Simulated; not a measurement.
Someone proposes this structure and relaxes it. C3H6O (intended: SMILES C=COC), flat 2D drawing with 0.05 A of noise.

```xyz
10

C      1.9039    -0.1297    -0.0576
C      0.7538     0.2745    -0.0786
O     -0.3516    -0.6032     0.0301
C     -1.7056    -0.1430     0.0213
H      2.1477    -1.2949     0.0287
H      2.8449     0.4470     0.0329
H      0.5894     1.3609    -0.0044
H     -2.0974    -1.1178     0.0345
H     -1.3244     0.9625    -0.0246
H     -2.7607     0.2437     0.0179
```
Charge 0, spin multiplicity 1.

### Question
What does the optimisation end at, by B3LYP (VWN5)-D3(BJ)/def2-TZVP, restricted?

### Answer
After 33 energy evaluations the energy has fallen by 783.6 kJ/mol and the intended bonds are there. The end point (Cs): minimum.

Final geometry:
```xyz
10

C      1.9435    -0.2079     0.1115
C      0.6803     0.1972     0.0681
O     -0.3582    -0.6592    -0.1072
C     -1.6472    -0.0633    -0.1213
H      2.2061    -1.2522     0.0086
H      2.7327     0.5150     0.2521
H      0.4075     1.2450     0.1708
H     -2.3624    -0.8692    -0.2712
H     -1.7404     0.6578    -0.9397
H     -1.8619     0.4368     0.8285
```

Another start of this set ends 9.66 kJ/mol lower at this level (same bonds; that end against this one: another conformation, C–C–O–C torsions 0° against 180°; Cs). Bonds are judged by distance (1.2 times the sum of covalent radii, 1.32 for bridging hydrogen, 1.5 where pieces are held stiffly; atoms across a flat four-ring of two O, N, S or halogen bridges, and doubly bridged s-block atoms, are not joined).
